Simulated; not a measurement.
A set of 12 reactions (isomerisation), with CCSD(T)/CBS values in kJ/mol:

```
                                 reaction      ΔE
    `[CH3][SnH]([OH])[F]` → `FC[O][SnH3]`   206.0
                 `C#C/N=C\C` → `N#CC1CC1`  -133.4
`O[SiH2]C[SiH](O)F` → `CO[SiH](F)O[SiH3]`    -4.6
                          `BNCC` → `CBNC`   -35.1
                  `NC1=C(O)C1` → `CCOC#N`  -162.6
                  `ClC1CBO1` → `OB1CC1Cl`    30.2
          `F/C=C/[SiH3]` → `C=C(F)[SiH3]`    13.3
        `NBOC[SiH2]F` → `NC(F)([SiH3])BO`   294.1
`B[N]([GeH3])C=C` → `CN1[BH][GeH2][CH2]1`    21.4
                   `FB1NC1F` → `C=NB(F)F`  -252.9
              `C/C=C\C(C)C` → `CC/C=C\CC`     6.4
         `CC/C=C/[SiH3]` → `C[Si]1(C)CC1`   -37.9
```

Computed with an electronic-structure code on PBE0-D4/def2-TZVP structures; ΔE is electronic, products minus reactants. CCSD(T)/CBS is the MP2 limit (def2-TZVPP, def2-QZVPP) plus CCSD(T) − MP2 in def2-TZVPP, frozen cores. This one scheme is used for every species. Double bonds are as drawn, so ΔE can hold a change between cis and trans. DFT in def2-TZVPP. B3LYP here is the variant with VWN-RPA as its local correlation; programs differ in this. Elements past krypton have def2 core potentials. For Ge, Sn outer-core shells are correlated without core-valence functions, which leaves a few kJ/mol of doubt a bond. Scalar relativity is left out up to krypton. Each species was taken in one conformer, which may not be the lowest. Close contacts that the SMILES don't draw, and that count in the energies: Ge···N 2.48 Å in `CN1[BH][GeH2][CH2]1`.

Task: Give the mean, mean absolute and largest difference (level minus CCSD(T)/CBS, kJ/mol) for: r2SCAN-D4, B3LYP-D4, ωB97X-V, ωB97M-V, B2PLYP, PBE, B3LYP, HF/def2-TZVPP, CCSD(T)/def2-TZVPP, HF/def2-QZVPP, MP2/def2-QZVPP, SCS-MP2/def2-QZVPP, HF/CBS(def2), CCSD/CBS(def2). (An estimate is asked.)

Result: the program gave:
```
             level  mean  mean absolute  largest
         r2SCAN-D4  -1.9            7.7    -16.9
          B3LYP-D4  -1.0            7.7    -20.7
           ωB97X-V  -3.9            7.9    -23.9
           ωB97M-V  -2.7            5.9    -20.1
            B2PLYP  -1.8            5.3    -12.6
               PBE  -0.9           14.4     31.2
             B3LYP  -1.4            8.1    -19.9
     HF/def2-TZVPP  -5.4           22.3    -46.9
CCSD(T)/def2-TZVPP  -3.0            5.0    -17.6
     HF/def2-QZVPP  -4.7           22.5    -50.3
    MP2/def2-QZVPP   0.4            5.3    -13.6
SCS-MP2/def2-QZVPP  -0.8            5.4    -11.9
      HF/CBS(def2)  -4.6           22.5    -50.7
    CCSD/CBS(def2)  -0.9            2.4     -5.6
```

The largest T1 diagnostic in the set is 0.014, for `C#C/N=C\C` (customary mark 0.02).

CCSD(T)/CBS is a level of theory with its own doubt, and the functionals carry their triple-zeta basis error, so these figures describe this set and don't rank the functionals.

Wall-clock times of runs on species here (7 to 18 atoms): PBE0-D4/def2-TZVPP single point (24 runs), 1.3 to 16 s each on 2 to 4 threads, plus one NVIDIA H100 GPU for 8 of the runs; r2SCAN-D4/def2-TZVPP single point (24 runs), 1.9 to 18 s each on 2 to 4 threads, plus one NVIDIA H100 GPU for 8 of the runs; B97M-V/def2-TZVPP single point (17 runs), 3.4 to 16 s each on 2 to 4 threads, plus one NVIDIA H100 GPU for 2 of the runs; MP2/def2-QZVPP single point (23 runs), 3.6 to 49 s each on 2 to 4 threads, plus one NVIDIA H100 GPU for 8 of the runs; CCSD(T)/def2-QZVPP single point, 29 s on one NVIDIA H100 GPU, with 2 threads; PBE0-D4/def2-TZVP vibrational analysis (15 runs), 64 s to 5.1 min each on 2 to 4 threads. They ran on various AMD EPYC, Arm Neoverse and Intel Xeon processors (where recorded). Some hosts and some GPUs were shared, so the times are rough. The program was a development build.
